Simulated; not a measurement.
CFGeN, SMILES `N#[C][Ge][F]` (charge 0, multiplicity 3).

Cartesian coordinates (Å):
```xyz
4

N     -1.9315    -0.0948    -0.5459
C     -0.8909     0.1103    -0.0760
Ge     0.7573     0.5477     0.7437
F      2.0651    -0.5633     0.4173
```
Charge 0, spin multiplicity 3 (an excited state; the ground state of this germylene is a singlet).

Task: Give the CASSCF energy and the corrected energy for frozen-core fic-MRCISD+Q@CASSCF(2e,2o)/cc-pVTZ // B3LYP-D3(BJ)/def2-TZVP.

Result: 
```yaml
CASSCF energy: -2267.1814 Ha  # equals ROHF: a triplet in (2e,2o) is a single configuration
corrected_energy: -2267.9079 Ha
weight_of_the_reference: 0.871
```
